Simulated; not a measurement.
The numbers below are computed, except where a source is named.
Ar IV, configuration [Ne] 3s2 3p3 (the NIST ground configuration). Level of theory: scalar-relativistic Kohn-Sham, PBE, spin-unpolarised, spherical densities, point nucleus (a radial shooting solver on a logarithmic mesh with Libxc functionals).

X-ray form factor f0, the Fourier transform of the density (f0(0) = 15):

sin(theta)/lambda (1/angstrom),f0 (electrons)
0.05,14.781
0.1,14.167
0.15,13.269
0.2,12.231
0.25,11.183
0.3,10.218
0.4,8.690
0.5,7.645
0.6,6.879
0.8,5.600
1,4.427
1.25,3.233
1.5,2.420
2,1.613

Cost: the run behind this took 0.08 s of wall time on one thread (processor not recorded).
